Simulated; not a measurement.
Results of a calculation; reference values are marked as such.
Yb3+, configuration [Xe] 4f12 5f1 (not the ground configuration). Code: a radial shooting solver on a logarithmic mesh with Libxc functionals. Model: Dirac Kohn-Sham, RPBE, spin-unpolarised, spherical densities, finite nucleus; open shells fill j = l - 1/2 first; Fermi nuclear charge, rms radius 5.3108 fm.

Normalised radial functions P(r) = r R(r) (large component), r in bohr:

r	5s1/2	4f5/2	4f7/2
0.0009759	0.0540	0.0000	0.0000
0.001333	0.0687	0.0000	0.0000
0.001836	0.0868	0.0000	0.0000
0.002508	0.1074	0.0000	0.0000
0.003427	0.1301	0.0000	0.0000
0.004681	0.1525	0.0000	0.0000
0.006396	0.1706	0.0000	0.0000
0.008737	0.1772	0.0000	0.0000
0.01203	0.1613	0.0001	0.0001
0.01644	0.1112	0.0004	0.0003
0.02246	0.0188	0.0012	0.0010
0.03068	-0.1090	0.0034	0.0031
0.04191	-0.2334	0.0098	0.0090
0.05726	-0.2770	0.0263	0.0247
0.07885	-0.1495	0.0677	0.0644
0.1077	0.1373	0.1559	0.1497
0.1472	0.3853	0.3217	0.3114
0.2011	0.2848	0.5804	0.5659
0.2747	-0.2068	0.8930	0.8762
0.3753	-0.5873	1.1465	1.1319
0.5168	-0.2665	1.2054	1.1979
0.706	0.5446	1.0361	1.0375
0.9645	1.0751	0.7411	0.7493
1.318	0.9482	0.4408	0.4514
1.8	0.4805	0.2092	0.2178
2.479	0.1321	0.0717	0.0765
3.387	0.0185	0.0167	0.0183
4.627	0.0011	0.0022	0.0025
6.321	0.0000	0.0001	0.0002
8.635	0.0000	0.0000	0.0000
11.8	0.0000	0.0000	0.0000

5s1/2: eigenvalue -96.066 eV, 4 radial nodes at r = 0.0236, 0.0940, 0.245, 0.577 bohr, <r> = 1.16 bohr, 90 % of the charge inside 1.67 bohr. 4f5/2: eigenvalue -50.518 eV, 0 radial nodes, <r> = 0.692 bohr, 90 % of the charge inside 1.17 bohr. 4f7/2: eigenvalue -49.045 eV, 0 radial nodes, <r> = 0.703 bohr, 90 % of the charge inside 1.19 bohr.

Timing: the run behind this needed 0.17 s (wall time) on one thread (processor not recorded).
